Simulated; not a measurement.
System: GeSe, charge 0, singlet. GeSe (SMILES [Ge]=[Se]).
B3LYP-D3(BJ)/def2-TZVP minimum from the program:
```xyz
2

Ge     0.0000     0.0000    -1.1111
Se     0.0000     0.0000     1.0458
```

Quantity: atomisation energy (electronic, to ground-state atoms), in kJ/mol. Open shells are spin-unrestricted; no spin-orbit coupling. Cores are frozen in correlated methods (noble-gas shells, and filled d and f shells in the p block). No relativity. CBS(X,Y): correlation extrapolated as X^-3, Hartree-Fock from the larger set (Q,5: extrapolated as (X+1)exp(-9√X)). A bracket is a step between two methods taken in the basis named. The T1 diagnostic of GeSe ([Ge]=[Se], singlet) reaches 0.030 in the sets run.

CCSD(T)/CBS(cc-pVQZ,cc-pV5Z) + [CCSDT(Q) - CCSD(T)]/cc-pV5Z + [CCSDTQ - CCSDT(Q)]/cc-pVDZ gives 502.5 kJ/mol.

**Question.** How far from this value is PBE/def2-TZVPD, in which direction, and what are the signed differences from it of these levels: r2SCAN/def2-TZVPD, wB97M-V/def2-TZVPD, CCSD(T)/CBS(cc-pVQZ,cc-pV5Z)?

**Answer.** PBE gives 528.6 kJ/mol, 26.1 kJ/mol above it. Differences of the others: r2SCAN/def2-TZVPD 9.8; wB97M-V/def2-TZVPD -18.5; CCSD(T)/CBS(cc-pVQZ,cc-pV5Z) -2.0 kJ/mol.
